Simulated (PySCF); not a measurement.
OTe (SMILES O=[Te]), triplet, geometry from GFN2-xTB (all electrons, no relativity). Base run: PySCF with PBE/3-21G.

PySCF was given this input:
```python
from pyscf import gto, scf, dft

mol = gto.M(
    atom='''
O    -0.00000000   -0.00000000   -1.56412833
Te    0.00000000    0.00000000    0.24063513
''',
    basis='3-21g',
    spin=2,
    verbose=4,
)

mf = dft.UKS(mol)
mf.xc = 'pbe'
mf.kernel()
```

Variants of this job, named by their change:

```csv
change,ΔE vs base (eV),<S^2>,SCF cycles,outcome
base,0.00,2.001,11,converged
charge = 0; multiplicity = 7; reference = restricted open-shell,-,-,50,not converged
charge = 2; multiplicity = 3,28.30,2.004,11,converged
charge = 0; multiplicity = 7,19.52,12.001,12,converged
charge = -1; multiplicity = 2,-0.07,0.751,11,converged
charge = 0; multiplicity = 5,5.70,6.001,9,converged
charge = 1; multiplicity = 2,-,-,50,not converged
charge = 1; multiplicity = 4,11.31,3.751,9,converged
charge = 0; multiplicity = 1,-,-,50,not converged
reference = restricted open-shell,0.02,2.000,12,converged
```

Open shells are given as the SCF converged; they aren't shown to be the lowest states, and a large step between rows can be another state.

All states are at the same geometry, so the differences are vertical. Another spin state of an ion may lie lower. Anions depend strongly on diffuse functions, and one that lies above the neutral species isn't bound at this level. A row whose <S^2> is well above S(S+1) is a mixture of spin states.
